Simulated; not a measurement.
Values are calculated unless marked as measured or tabulated.
All-electron atom: Pu11+ in [Hg] 5f1 6p2. Code: a radial shooting solver on a logarithmic mesh with Libxc functionals. Model: Dirac Kohn-Sham, relativistic LDA (MacDonald-Vosko exchange, VWN5 correlation), spin-unpolarised, spherical densities, finite nucleus; open shells fill j = l - 1/2 first; Fermi nuclear charge, rms radius 5.8948 fm. Some entries of the table are withheld. Estimate them.

orbital  occ.  eigenvalue (eV)  <r^2> (bohr^2)
1s1/2       2        -121077.2       0.0002491
2s1/2       2        -22963.45        0.003653
2p1/2       2              (1)        0.002502
2p3/2       4              (2)        0.003661
3s1/2       2        -5973.283         0.02360
3p1/2       2        -5618.767         0.02112
3p3/2       4        -4646.038         0.02719
3d3/2       4        -4078.439         0.02031
3d5/2       6        -3882.056         0.02193
4s1/2       2        -1669.451          0.1088
4p1/2       2        -1507.256          0.1080
4p3/2       4        -1250.072          0.1350
4d3/2       4        -989.8259          0.1332
4d5/2       6        -942.4961          0.1417
4f5/2       6        -598.5697          0.1329
4f7/2       8        -585.9168          0.1370
5s1/2       2        -506.0373          0.4546
5p1/2       2              (3)             (4)
5p3/2       4              (5)             (6)
5d3/2       4        -279.8476          0.7304
5d5/2       6        -269.7780          0.7740
6s1/2       2        -199.6448           1.780
6p1/2       2        -176.5077           2.013
5f5/2       1        -161.1973           1.213
6p3/2       0        -159.7917           2.404
5f7/2       0        -159.4482           1.243

Answer. 
(1) 2p1/2 eigenvalue (eV): -22199.21
(2) 2p3/2 eigenvalue (eV): -18007.23
(3) 5p1/2 eigenvalue (eV): -441.1357
(4) 5p1/2 <r^2> (bohr^2): 0.4884
(5) 5p3/2 eigenvalue (eV): -376.7863
(6) 5p3/2 <r^2> (bohr^2): 0.6048

Time and hardware: the run behind this needed 0.17 s of wall time on one thread (processor not recorded).
